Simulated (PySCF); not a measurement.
# Identify the compound

Molecular formula: C₇H₈N₂. Simulated spectra:

$^{1}$H NMR (400 MHz, computed): δ 8.74 (dt, J = 5.4, 1.3 Hz, 1H), 8.44 (dt, J = 8.8, 1.0 Hz, 1H), 8.27 (q, J = 2.3 Hz, 1H), 7.77 (td, J = 8.5, 1.6 Hz, 1H), 7.18 (ddd, J = 8.2, 5.4, 1.0 Hz, 1H), 3.75 (d, J = 2.3 Hz, 3H).

$^{13}$C{$^{1}$H} NMR (computed): δ 170.2 (CH), 159.7 (C), 154.8 (CH), 141.2 (CH), 129.5 (CH), 126.8 (CH), 51.0 (CH3).

Theoretical values (PySCF 2.14.0 with density-fitted response routines): PBE0-D3(BJ)/def2-SVP structure, J couplings at B3LYP/pcJ-1 (without the spin–dipole term), PBE0/pcSseg-1 with gauge-including orbitals. One conformer, one averaged value for each set of equivalent atoms, non-relativistic Hamiltonian, no solvent.

Referencing at the same level of theory: $^{1}$H and $^{13}$C vs TMS.

Q: Which of these isomers gave the spectra?
A. C/N=C/c1ccccn1
B. C/N=C/c1cccnc1
C. C/N=C\c1ccncc1

A: A. 

The formula gives 5 degrees of unsaturation (1 ring in the answer). 7 carbon signals for 7 carbons: no two carbons are equivalent. Carbon types of the structure: 1 × C, 5 × CH, 1 × CH3, which accounts for all hydrogens. δC 170.2: C=N carbon. δC 159.7: substituted aromatic carbon next to a ring nitrogen. δC 154.8: aromatic CH next to a ring nitrogen; the adjacent pyridine-type nitrogen withdraws density from it. δC 141.2, 129.5, 126.8: aromatic CH. δH 8.74: hydrogen on an aromatic CH next to a ring nitrogen; ring current plus the neighbouring ring nitrogen. The protons at 8.44 and 7.77 share a coupling of 8.8 Hz (vicinal, an ortho-type coupling). The protons at 7.77 and 7.18 share a coupling of 8.2 Hz (vicinal, an ortho-type coupling). The protons at 7.18 and 8.74 share a coupling of 5.4 Hz (vicinal, an ortho-type coupling).

The others: C/N=C\c1ccncc1 would give 5 carbon signals, not 7; C/N=C/c1cccnc1 has carbons computed at 163.6, 157.7, 157.7, 139.5, 135.5, 128.5, 51.5.

Multiplet labels drop couplings under 1 Hz and merge nearly equal ones. Unscaled 3J(H,H) at this level run about 10 % above measured values. Shifts are as computed. Against solution values, carbons near 30 ppm lie about +2 ppm off and those near 130 ppm about +5 ppm. Of 1211 compounds with measured shifts, 218 miss one by over three times the rms of a fit or turn the order of signals round; such compounds aren't used in these exercises.

Wall-clock times with 17 atoms in the input: PBE0/pcSseg-1 NMR shielding (3 runs), 17 to 43 s each; B3LYP/pcJ-1 indirect spin-spin coupling, 1.9 min. They ran on one thread of Intel Xeon Platinum 8259CL (where recorded). The times give a sense of scale, and aren't a controlled comparison. Some hosts were shared with other jobs.
